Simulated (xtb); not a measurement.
O$_{4}$Os, charge +2, singlet, at a GFN2-xTB geometry of the parent state (such geometries of metal compounds can be far from the true shape) (a state made from the parent by changing its charge).

The xtb input:
```
$ xtb mol.xyz --gfn 0 --chrg 2 --uhf 0 --json

# file mol.xyz
5

Os     0.00000000    -0.00000000     0.00000000
O      1.11279420     0.65835603    -0.97541765
O      0.73850384    -0.82037554     1.18523383
O     -0.93629128    -1.00940387    -0.85302150
O     -0.91500677     1.17142338     0.64320532
```

Q: What does this run give for the HOMO-LUMO gap, total energy, partial charges in atom order?

A: 
```json
{
  "HOMO-LUMO gap": "0.00 eV",
  "total_energy": "-12.2099 Eh",
  "partial_charges_in_atom_order": "Os1 0.41, O2 0.40, O3 0.40, O4 0.40, O5 0.40"
}
```

The gap is zero because the highest occupied level is a set of three degenerate orbitals that share four electrons (1.33 each) at the parent's tetrahedral geometry, which was held fixed. This is a fractionally occupied state, not a true closed-shell singlet, and the zero is not the gap of a relaxed dication.
